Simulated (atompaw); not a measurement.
# Pseudopotential generation for Ra: PAW (atompaw), PBE, scalar-relativistic.

Input for atompaw 4.2.0.5:

```
Ra 88
GGA-PBE scalarrelativistic loggrid 2001 logderivrange -5 5 251
7 7 6 4 0 0
7 0 1
7 1 0
6 2 0
0 0 0
c
c
c
c
c
v
v
c
c
c
c
v
v
c
c
c
v
c
2
3.00 2.30 2.70 2.00
n
n
y
0.4
n
custom rrkj gramschmidtortho besselshape
bessel
2.85
2.60
3.00
3.00
3.00
3.00
PWSCFOUT
UPFDX 0.0125d0 UPFXMIN -7.d0 UPFZMESH 88.d0
END
```

Command:

```bash
atompaw < Ra.input > Ra.log
```

The program printed (summary file):

```
[... start of the log left out ...]
   Valence                  :     -910.38677343191364

 PAW parameters:
       lmax =            2
         rc =    3.0148020275862750
        irc =         1527
   rc_shape =    2.3020010742986363
    rc_vloc =    2.7176902524774609
    rc_core =    2.0045944171288959
   Vloc: truncated form - Vps(r)=A.sin(qr)/r for r<rc
   Projector type: RRKJ pseudization + Gram-Schmidt ortho.
   Bessel compensation charge shape zeroed at   2.3020E+00

 Number of basis functions     6
 No.   n  nodes  l      Energy         Cp coeff         Occ
  1    6    5    0   -0.2987433E+01  0.1000000E+01  0.2000000E+01
  2    7    6    0   -0.5664335E+00 -0.3049808E+00  0.1000000E+01
  3    6    4    1   -0.1631403E+01  0.1000000E+01  0.6000000E+01
  4    7    5    1   -0.3422211E+00  0.8759430E+00  0.0000000E+00
  5    6    3    2   -0.4499021E+00  0.1000000E+01  0.0000000E+00
  6  999    4    2    0.4000000E+00  0.2289600E+01  0.0000000E+00

 Eigenvalues of overlap operator (in the basis of projectors):
    1       -2.20760035E-01
    2        3.56179124E-01
    3        4.98471633E-01
    4        3.93272005E+00
    5        1.88048289E+01
    6        6.14185997E+01

The overlap operator has at least one negative eigenvalue!
It might be not positive definite...
Program is stopping.
This probably means that your projectors are too similar
or that your PAW basis is incomplete.
Advice: try to change your input parameters (f.i. : reference energies).
```

The run stopped because the overlap operator built from these waves and projectors is not positive definite.

The run took about 10 s on one core of a shared server CPU.
